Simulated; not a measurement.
Species: La I. Configuration: [Xe] 5d1 6s2 (the NIST ground configuration). Method: Dirac Kohn-Sham, Wu-Cohen GGA, spin-unpolarised, spherical densities, point nucleus; open shells fill j = l - 1/2 first; computed with a radial shooting solver on a logarithmic mesh with Libxc functionals.

Normalised radial functions P(r) = r R(r) (large component), r in bohr:

| r | 5s1/2 | 5p1/2 |
|---|---|---|
| 0.002579 | 0.0713 | 0.0060 |
| 0.004102 | 0.0985 | 0.0115 |
| 0.006524 | 0.1275 | 0.0226 |
| 0.01029 | 0.1464 | 0.0435 |
| 0.01637 | 0.1321 | 0.0819 |
| 0.02604 | 0.0509 | 0.1404 |
| 0.04108 | -0.1014 | 0.1985 |
| 0.06534 | -0.2332 | 0.1875 |
| 0.1031 | -0.1250 | 0.0106 |
| 0.1639 | 0.2441 | -0.2624 |
| 0.2607 | 0.2600 | -0.1964 |
| 0.4114 | -0.3547 | 0.3171 |
| 0.6543 | -0.3306 | 0.3339 |
| 1.032 | 0.6501 | -0.4860 |
| 1.642 | 0.8870 | -0.8722 |
| 2.611 | 0.3181 | -0.4360 |
| 4.12 | 0.0344 | -0.0798 |
| 6.552 | 0.0007 | -0.0038 |
| 10.42 | 0.0000 | 0.0000 |

5s1/2: eigenvalue -38.836 eV, 4 radial nodes at r = 0.0309, 0.122, 0.323, 0.773 bohr, <r> = 1.56 bohr, 90 % of the charge inside 2.24 bohr. 5p1/2: eigenvalue -24.082 eV, 3 radial nodes at r = 0.105, 0.316, 0.806 bohr, <r> = 1.75 bohr, 90 % of the charge inside 2.55 bohr.

The calculation behind this took 0.17 s (wall time) on one thread (processor not recorded).
